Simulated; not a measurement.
Reactions of `O[CH2][Ga]([OH])[OH]`.

Computed with an electronic-structure code on PBE0-D4/def2-TZVP structures; ΔE is electronic, products minus reactants. CBS: MP2 limit from def2 TZ/QZ plus the TZ coupled-cluster correction, frozen cores. This one scheme is used for every species, atoms too. For atomizations the MP2-based limit and the directly extrapolated one differ by several kJ/mol either way, and by 10 to 25 for some Ge, Se and Sn compounds, so smaller differences from it don't rank the levels. Functionals use def2-TZVPP. No spin–orbit coupling; open shells (•) take unrestricted orbitals. Spin–orbit coupling would lower the free atoms: a little for C, O; clearly for Ga. Bonds to Ga, Se are less sure, by a few kJ/mol each and by 10 to 20 or more in all where they break to atoms, as the def2 sets lack core-valence functions. Scalar relativity is left out up to krypton. One conformer a species, not always the lowest. Close contacts that the SMILES don't draw, and that count in the energies: Ga···O 2.12 Å in `OC[O][GaH][F]`.

```json
{"reaction": "`O[CH2][Ga]([OH])[OH]` + `[OH][GaH][F]` → `OC[O][GaH][F]` + `[OH][GaH][OH]`", "CCSD(T)/CBS(def2) (kcal/mol)": "?"}
{"reaction": "`O[CH2][Ga]([OH])[OH]` → C• + Ga• + 5 H• + 3 O•", "CCSD(T)/CBS(def2) (kcal/mol)": "865.6"}
{"reaction": "`O[CH2][Ga]([OH])[OH]` + H–F → `O[CH2][Ga]([OH])[F]` + H₂O", "CCSD(T)/CBS(def2) (kcal/mol)": "-5.5"}
{"reaction": "`O[CH2][Ga]([OH])[OH]` → `[CH2]O`• + `[OH][Ga][OH]`•", "CCSD(T)/CBS(def2) (kcal/mol)": "72.0"}
{"reaction": "`O[CH2][Ga]([OH])[OH]` + H₂ → `O[CH2][GaH][OH]` + H₂O", "CCSD(T)/CBS(def2) (kcal/mol)": "11.4"}
{"reaction": "`O[CH2][Ga]([OH])[OH]` + H₂ → `[OH][GaH][OH]` + CH₃OH", "CCSD(T)/CBS(def2) (kcal/mol)": "-9.9"}
{"reaction": "`O[CH2][Ga]([OH])[OH]` → `C[O][Ga]([OH])[OH]`", "CCSD(T)/CBS(def2) (kcal/mol)": "?"}
{"reaction": "`O[CH2][Ga]([OH])[OH]` + `CBC(C)C` → `C[CH](C)[Ga]([OH])[OH]` + `CBCO`", "CCSD(T)/CBS(def2) (kcal/mol)": "-3.6"}
{"reaction": "`O[CH2][Ga]([OH])[OH]` + CH₄ → `[CH3][Ga]([OH])[OH]` + CH₃OH", "CCSD(T)/CBS(def2) (kcal/mol)": "?"}
{"reaction": "`O[CH2][Ga]([OH])[OH]` + H₂Se → `[OH][Ga]([OH])[SeH]` + CH₃OH", "CCSD(T)/CBS(def2) (kcal/mol)": "-28.8"}
```

(1) Fill in the missing values. (Estimate.)

Largest T1 diagnostic: 0.017, for `[OH][Ga][OH]`•.

Results:

(1) Computed: `O[CH2][Ga]([OH])[OH]` + `[OH][GaH][F]` → `OC[O][GaH][F]` + `[OH][GaH][OH]`: -1.4 kcal/mol; `O[CH2][Ga]([OH])[OH]` → `C[O][Ga]([OH])[OH]`: -16.4 kcal/mol; `O[CH2][Ga]([OH])[OH]` + CH₄ → `[CH3][Ga]([OH])[OH]` + CH₃OH: -3.8 kcal/mol.

Wall-clock times of runs on species here (2 to 16 atoms): PBE0-D4/def2-TZVPP single point (20 runs), 0.05 to 16 s each on 2 to 4 threads, plus one NVIDIA H100 GPU for one of the runs; CCSD(T)/def2-TZVPP single point (20 runs), 0.1 s to 4.2 min each on 2 to 4 threads, plus one NVIDIA H100 GPU for 4 of the runs; PBE0-D4/def2-TZVP relaxation (20 runs), 0.15 s to 2.2 min each on 2 to 4 threads, plus one NVIDIA H100 GPU for 4 of the runs; PBE0-D4/def2-TZVP vibrational analysis (17 runs), 0.15 s to 4.8 min each on 2 to 4 threads, plus one NVIDIA H100 GPU for 2 of the runs. They ran on various AMD EPYC, Arm Neoverse and Intel Xeon processors (where recorded). Some hosts and some GPUs were shared, and the program was a development build.
